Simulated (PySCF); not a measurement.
PySCF input (M06-2X/def2-TZVPD):

```python
from pyscf import gto, scf, dft

mol = gto.M(
    atom='''
    C    -1.40916793    0.00647897   -0.08550346
    C    -0.72694938   -1.29038233   -0.07665507
    C     0.57325830   -1.43639741   -0.00128586
    C     1.32129525   -0.12588958    0.07715747
    S     0.03029492    1.19687383    0.03195150
    H    -1.96385016    0.19460360   -1.00497534
    H    -2.07165256    0.14999280    0.76831717
    H     1.10380043   -2.37958149    0.00723926
    H     1.89444389   -0.04116540    1.00193854
    H     2.00192215    0.00331125   -0.76602208
    ''',
    basis='def2-tzvpd',
    charge=0,
    spin=1,
    verbose=4,
)

mf = dft.UKS(mol, xc='m062x').density_fit(auxbasis='def2-universal-jkfit')
mf.grids.level = 4
mf.conv_tol = 1e-9
mf.max_cycle = 100
mf.max_memory = 1500
mf.kernel()
if not mf.converged:
    mf = mf.newton()
    mf.kernel(mf.make_rdm1())
for _ in range(2):
    mo, _, stable, _ = mf.stability(return_status=True)
    if stable:
        break
    mf.kernel(mf.make_rdm1(mo, mf.mo_occ))
mf.analyze()
```

Output:

```
PySCF version 2.14.0

[INPUT] verbose = 4
[INPUT] num. atoms = 10
[INPUT] num. electrons = 45
[INPUT] charge = 0
[INPUT] spin (= nelec alpha-beta = 2S) = 1
[INPUT] symmetry False subgroup None
[INPUT] Mole.unit = angstrom
[INPUT] Symbol           X                Y                Z      unit          X                Y                Z       unit  Magmom
[INPUT]  1 C     -1.409167930000   0.006478970000  -0.085503460000 AA   -2.662941451220   0.012243478869  -0.161578122103 Bohr   0.0
[INPUT]  2 C     -0.726949380000  -1.290382330000  -0.076655070000 AA   -1.373735234622  -2.438469199678  -0.144857088359 Bohr   0.0
[INPUT]  3 C      0.573258300000  -1.436397410000  -0.001285860000 AA    1.083301185634  -2.714397710935  -0.002429923235 Bohr   0.0
[INPUT]  4 C      1.321295250000  -0.125889580000   0.077157470000 AA    2.496886152189  -0.237896828137   0.145806486764 Bohr   0.0
[INPUT]  5 S      0.030294920000   1.196873830000   0.031951500000 AA    0.057249101766   2.261763744359   0.060379584269 Bohr   0.0
[INPUT]  6 H     -1.963850160000   0.194603600000  -1.004975340000 AA   -3.711138952083   0.367747506854  -1.899128154542 Bohr   0.0
[INPUT]  7 H     -2.071652560000   0.149992800000   0.768317170000 AA   -3.914855963654   0.283445312657   1.451909028101 Bohr   0.0
[INPUT]  8 H      1.103800430000  -2.379581490000   0.007239260000 AA    2.085880508877  -4.496757307184   0.013680218745 Bohr   0.0
[INPUT]  9 H      1.894443890000  -0.041165400000   1.001938540000 AA    3.579980110456  -0.077791331808   1.893389434247 Bohr   0.0
[INPUT] 10 H      2.001922150000   0.003311250000  -0.766022080000 AA    3.783084586200   0.006257355630  -1.447571936570 Bohr   0.0

nuclear repulsion = 205.796317515736
number of shells = 93
number of NR pGTOs = 335
number of NR cGTOs = 239
basis = def2-tzvpd
ecp = {}

******** <class 'pyscf.df.df_jk.DFUKS'> ********
method = DFUKS
initial guess = minao
damping factor = 0
level_shift factor = 0
DIIS = <class 'pyscf.scf.diis.CDIIS'>
diis_start_cycle = 1
diis_space = 8
diis_damp = 0
SCF conv_tol = 1e-09
SCF conv_tol_grad = None
SCF max_cycles = 100
direct_scf = False
number electrons alpha = 23  beta = 22
XC library pyscf.dft.libxc version 7.1.2
    S. Lehtola, C. Steigemann, M. J. T. Oliveira, and M. A. L. Marques,  SoftwareX 7, 1–5 (2018)
XC functionals = m062x
    Y. Zhao and D. G. Truhlar,  Theor. Chem. Acc. 120, 215 (2008)
    Y. Zhao and D. G. Truhlar,  Theor. Chem. Acc. 120, 215 (2008)
radial grids:
    Treutler-Ahlrichs [JCP 102, 346 (1995); DOI:10.1063/1.469408] (M4) radial grids

becke partition: Becke, JCP 88, 2547 (1988); DOI:10.1063/1.454033
pruning grids: <function nwchem_prune>
grids dens level: 4
symmetrized grids: False
atomic radii adjust function: <function treutler_atomic_radii_adjust>
small_rho_cutoff = 0
Set gradient conv threshold to 3.16228e-05
tot grids = 221664
******** <class 'pyscf.df.df.DF'> ********
auxbasis = def2-universal-jkfit
[...]
  beta  nocc = 22  HOMO = -0.281060285797423  LUMO = -0.0673437162249471
  HOMO = -0.281060285797  LUMO = -0.0673437162249  gap/eV = 5.81552
Extra cycle  E= -553.498610437726  delta_E= -7.46e-11  |g|= 8.03e-06  |ddm|= 3.73e-05
converged SCF energy = -553.498610437726  <S^2> = 0.76531808  2S+1 = 2.0152599
uhf_internal: lowest eigs of H = [0.17411106 0.22007587 0.28377295]
<class 'pyscf.df.df_jk.DFUKS'> wavefunction is stable in the internal stability analysis
**** SCF Summaries ****
Total Energy =                        -553.498610437726256
Nuclear Repulsion Energy =             205.796317515735666
One-electron Energy =                -1166.519780942319358
Two-electron Energy =                  407.224852988857378
Two-electron Coulomb Energy =          456.388101396417369
DFT Exchange-Correlation Energy =      -49.163248407560005
HOMO-LUMO gap [eV] =                     5.815524073506833
**** MO energy ****
                             alpha | beta                alpha | beta
MO #1   energy= -89.8989240082594  | -89.8978451707932  occ= 1 | 1
MO #2   energy= -10.5817259236741  | -10.5814268606375  occ= 1 | 1
MO #3   energy= -10.5777738615407  | -10.5767666932561  occ= 1 | 1
MO #4   energy= -10.5757618178329  | -10.5664223032181  occ= 1 | 1
MO #5   energy= -10.553854047129   | -10.5542408391665  occ= 1 | 1
MO #6   energy= -8.25610659047351  | -8.25581148799641  occ= 1 | 1
MO #7   energy= -6.17668825096055  | -6.1751358354076   occ= 1 | 1
MO #8   energy= -6.17444180063187  | -6.17277864644652  occ= 1 | 1
MO #9   energy= -6.17025553143522  | -6.16990346515519  occ= 1 | 1
MO #10  energy= -0.962160294141714 | -0.951000268079429 occ= 1 | 1
MO #11  energy= -0.833876627274897 | -0.829792161536588 occ= 1 | 1
MO #12  energy= -0.814318066427693 | -0.798223638632685 occ= 1 | 1
MO #13  energy= -0.682241293006609 | -0.67745555220483  occ= 1 | 1
MO #14  energy= -0.614427061602083 | -0.606111289943396 occ= 1 | 1
MO #15  energy= -0.536533880291403 | -0.533059266487733 occ= 1 | 1
MO #16  energy= -0.535933998030105 | -0.504618048929606 occ= 1 | 1
MO #17  energy= -0.498440429419762 | -0.497597174418459 occ= 1 | 1
MO #18  energy= -0.483752438888773 | -0.474124558965728 occ= 1 | 1
MO #19  energy= -0.432487645383301 | -0.427545045766255 occ= 1 | 1
MO #20  energy= -0.385481487180183 | -0.375316025031143 occ= 1 | 1
MO #21  energy= -0.336248188805008 | -0.322556623649831 occ= 1 | 1
MO #22  energy= -0.30348348533298  | -0.281060285797423 occ= 1 | 1
MO #23  energy= -0.283317544450609 | -0.0673437162249471 occ= 1 | 0
MO #24  energy= 0.0168843575665187 | 0.0166921545458224 occ= 0 | 0
MO #25  energy= 0.0189204416879482 | 0.0215280493176723 occ= 0 | 0
MO #26  energy= 0.0295654683349287 | 0.0345763290181842 occ= 0 | 0
MO #27  energy= 0.0326382584787569 | 0.0360568157580451 occ= 0 | 0
MO #28  energy= 0.0398658846805916 | 0.0512818377600174 occ= 0 | 0
MO #29  energy= 0.0506894442328311 | 0.0519738720424704 occ= 0 | 0
MO #30  energy= 0.055496125476986  | 0.0599260332289717 occ= 0 | 0
MO #31  energy= 0.0779458697641347 | 0.0780868501691493 occ= 0 | 0
MO #32  energy= 0.0805463411385639 | 0.0872984244700211 occ= 0 | 0
MO #33  energy= 0.0953571083543679 | 0.0940328847567223 occ= 0 | 0
MO #34  energy= 0.104310027227721  | 0.108430892157201  occ= 0 | 0
MO #35  energy= 0.108912211083932  | 0.11581235810502   occ= 0 | 0
MO #36  energy= 0.137371104370944  | 0.133140261524832  occ= 0 | 0
MO #37  energy= 0.14724340486559   | 0.147547797426529  occ= 0 | 0
MO #38  energy= 0.162699519542344  | 0.156743941381664  occ= 0 | 0
MO #39  energy= 0.16770538457837   | 0.163458686338142  occ= 0 | 0
MO #40  energy= 0.180368456795543  | 0.168494680061608  occ= 0 | 0
MO #41  energy= 0.182247592276367  | 0.176983208980777  occ= 0 | 0
MO #42  energy= 0.186722765541373  | 0.183293754008823  occ= 0 | 0
MO #43  energy= 0.196978146258398  | 0.188571099967326  occ= 0 | 0
MO #44  energy= 0.201187520028362  | 0.201781873649382  occ= 0 | 0
MO #45  energy= 0.215186622391162  | 0.210537822903082  occ= 0 | 0
MO #46  energy= 0.230098834241816  | 0.229275746527399  occ= 0 | 0
MO #47  energy= 0.238485113486171  | 0.234052858340285  occ= 0 | 0
MO #48  energy= 0.24083049886376   | 0.238747277894959  occ= 0 | 0
MO #49  energy= 0.252374078575461  | 0.244211084734776  occ= 0 | 0
MO #50  energy= 0.254015312262331  | 0.246459479664535  occ= 0 | 0
MO #51  energy= 0.257327804061717  | 0.247954060879936  occ= 0 | 0
MO #52  energy= 0.265247581234338  | 0.250252726279295  occ= 0 | 0
MO #53  energy= 0.28584320588206   | 0.277763248040141  occ= 0 | 0
MO #54  energy= 0.287807328493951  | 0.282358040844149  occ= 0 | 0
MO #55  energy= 0.291248912214253  | 0.28709686994546   occ= 0 | 0
MO #56  energy= 0.297507716546982  | 0.294160298431181  occ= 0 | 0
MO #57  energy= 0.305473057994218  | 0.302157480051688  occ= 0 | 0
MO #58  energy= 0.307281973852964  | 0.306355093200468  occ= 0 | 0
MO #59  energy= 0.319653344081157  | 0.317223387238334  occ= 0 | 0
MO #60  energy= 0.327997855587172  | 0.324805955307365  occ= 0 | 0
MO #61  energy= 0.332176352982549  | 0.329140487478458  occ= 0 | 0
MO #62  energy= 0.33337941226507   | 0.32931240809775   occ= 0 | 0
MO #63  energy= 0.338679098044925  | 0.335266841796156  occ= 0 | 0
MO #64  energy= 0.355804196383626  | 0.353027216312572  occ= 0 | 0
MO #65  energy= 0.361430827406251  | 0.358343646197951  occ= 0 | 0
MO #66  energy= 0.374019884176146  | 0.361909616036711  occ= 0 | 0
MO #67  energy= 0.383452415013073  | 0.382301470415626  occ= 0 | 0
MO #68  energy= 0.390789724704624  | 0.38897805916706   occ= 0 | 0
MO #69  energy= 0.394458995388703  | 0.39242495852158   occ= 0 | 0
MO #70  energy= 0.409205463455718  | 0.403544935155748  occ= 0 | 0
MO #71  energy= 0.412765600164378  | 0.404359102293903  occ= 0 | 0
MO #72  energy= 0.423244627542739  | 0.420612339758736  occ= 0 | 0
MO #73  energy= 0.426998267948577  | 0.420769349744416  occ= 0 | 0
MO #74  energy= 0.432685665059116  | 0.431215908624966  occ= 0 | 0
MO #75  energy= 0.442496232393157  | 0.438673794719662  occ= 0 | 0
MO #76  energy= 0.455470600837174  | 0.452111232216022  occ= 0 | 0
MO #77  energy= 0.456510249082713  | 0.457672786105887  occ= 0 | 0
MO #78  energy= 0.485865330851276  | 0.484383036923095  occ= 0 | 0
MO #79  energy= 0.499695273540308  | 0.486274001675146  occ= 0 | 0
MO #80  energy= 0.514282819215255  | 0.500324657102044  occ= 0 | 0
MO #81  energy= 0.517899181304037  | 0.524348357376919  occ= 0 | 0
MO #82  energy= 0.528440367602113  | 0.524379136067221  occ= 0 | 0
MO #83  energy= 0.53380591297829   | 0.528248952405155  occ= 0 | 0
MO #84  energy= 0.545092447010912  | 0.544926072279865  occ= 0 | 0
MO #85  energy= 0.55579085428034   | 0.550906930138629  occ= 0 | 0
MO #86  energy= 0.567564174366553  | 0.555985960914108  occ= 0 | 0
MO #87  energy= 0.576999083555899  | 0.575659123392759  occ= 0 | 0
MO #88  energy= 0.60352648028457   | 0.601773740826509  occ= 0 | 0
MO #89  energy= 0.6131503878879    | 0.607171871893294  occ= 0 | 0
MO #90  energy= 0.635574047412431  | 0.635012410011475  occ= 0 | 0
MO #91  energy= 0.647759062076311  | 0.646381915542609  occ= 0 | 0
MO #92  energy= 0.652597414170766  | 0.649275899784662  occ= 0 | 0
MO #93  energy= 0.65352139997598   | 0.653814296922426  occ= 0 | 0
MO #94  energy= 0.665394393273962  | 0.665125734441618  occ= 0 | 0
MO #95  energy= 0.685056333856169  | 0.680631083371239  occ= 0 | 0
MO #96  energy= 0.692582397146763  | 0.683790015314029  occ= 0 | 0
MO #97  energy= 0.70060376445562   | 0.696463038672933  occ= 0 | 0
MO #98  energy= 0.70515546948631   | 0.700780256814224  occ= 0 | 0
MO #99  energy= 0.720073611292698  | 0.718058854032995  occ= 0 | 0
MO #100 energy= 0.720487924589782  | 0.719287686188699  occ= 0 | 0
MO #101 energy= 0.727920716835678  | 0.728601623042667  occ= 0 | 0
MO #102 energy= 0.734645594734994  | 0.734900083552918  occ= 0 | 0
MO #103 energy= 0.755966082775905  | 0.751864479634967  occ= 0 | 0
MO #104 energy= 0.771837214785302  | 0.770147622480547  occ= 0 | 0
[...]
```
